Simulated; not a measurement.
Ionisation ladder of francium, from Fr22+ to Fr43+. Each ion is in the ground configuration listed by NIST, and IE = E(next ion) - E(this ion). Calculated with a radial shooting solver on a logarithmic mesh with Libxc functionals: scalar-relativistic Kohn-Sham, PBE, spin-unpolarised, spherical densities, point nucleus.

species           configuration  E (hartree)  IE, Delta-SCF (eV)  -e(HOMO) (eV)  HOMO  <r> HOMO (bohr)  IE, NIST (eV)    kind  error (eV)
Fr22+    [Kr] 4d10 4f14 5s2 5p3  -24072.6986              613.56         599.10    5p            0.760            620  theory        -6.4
Fr23+    [Kr] 4d10 4f14 5s2 5p2  -24050.1509              643.49         628.92    5p            0.753            690  theory       -46.5
Fr24+    [Kr] 4d10 4f14 5s2 5p1  -24026.5030              673.70         659.00    5p            0.747            720  theory       -46.3
Fr25+        [Kr] 4d10 4f14 5s2  -24001.7450              799.84         783.76    5s            0.685            810  theory       -10.2
Fr26+        [Kr] 4d10 4f14 5s1  -23972.3513              833.15         816.92    5s            0.681            850  theory       -16.9
Fr27+            [Kr] 4d10 4f14  -23941.7337              964.33         936.70    4f            0.378            910  theory       +54.3
Fr28+            [Kr] 4d10 4f13  -23906.2952              1020.8         992.64    4f            0.373            980  theory       +40.8
Fr29+            [Kr] 4d10 4f12  -23868.7804              1078.5         1049.7    4f            0.368           1040  theory       +38.5
Fr30+            [Kr] 4d10 4f11  -23829.1473              1137.2         1108.0    4f            0.364           1110  theory       +27.2
Fr31+            [Kr] 4d10 4f10  -23787.3543              1197.1         1167.3    4f            0.359           1180  theory       +17.1
Fr32+             [Kr] 4d10 4f9  -23743.3603              1258.1         1227.8    4f            0.355           1250  theory        +8.1
Fr33+             [Kr] 4d10 4f8  -23697.1249              1320.2         1289.3    4f            0.351           1320  theory        +0.2
Fr34+             [Kr] 4d10 4f7  -23648.6079              1383.4         1352.0    4f            0.347           1380  theory        +3.4
Fr35+             [Kr] 4d10 4f6  -23597.7697              1447.6         1415.7    4f            0.343           1460  theory       -12.4
Fr36+             [Kr] 4d10 4f5  -23544.5712              1512.9         1480.5    4f            0.340           1530  theory       -17.1
Fr37+             [Kr] 4d10 4f4  -23488.9735              1579.2         1546.3    4f            0.336           1600  theory       -20.8
Fr38+             [Kr] 4d10 4f3  -23430.9384              1646.6         1613.2    4f            0.332           1670  theory       -23.4
Fr39+             [Kr] 4d10 4f2  -23370.4278              1715.0         1681.1    4f            0.329           1740  theory       -25.0
Fr40+             [Kr] 4d10 4f1  -23307.4042              1784.4         1750.0    4f            0.326           1810  theory       -25.6
Fr41+                 [Kr] 4d10  -23241.8306              2138.1         2106.9    4d            0.346           2119  theory       +19.1
Fr42+                  [Kr] 4d9  -23163.2560              2204.1         2172.5    4d            0.344           2182  theory       +22.1
Fr43+                  [Kr] 4d8  -23082.2583              2270.6         2238.8    4d            0.342           2247  theory       +23.6

Reference values: NIST Atomic Spectra Database (exp. = measured, semi-emp. = semi-empirical, theory = theoretical value adopted there). The ionisation energy per charge of the ion left behind rises most, in proportion, at Fr41+ ([Kr] 4d10), from 43.521 to 50.908 eV. Spin polarisation and multiplet splitting are left out, so open shells lie too high by an amount that depends on their filling. Spin-orbit splitting is averaged out at the scalar-relativistic level.

Beside tabulated values, note that spin-unpolarised runs miss the spin-polarisation part of the exchange energy of open shells, and scalar-relativistic runs lack spin-orbit coupling.

Run times: 23 timed runs behind this took 0.12 to 0.15 s of wall time each (median 0.13 s), on one thread (processor not recorded).
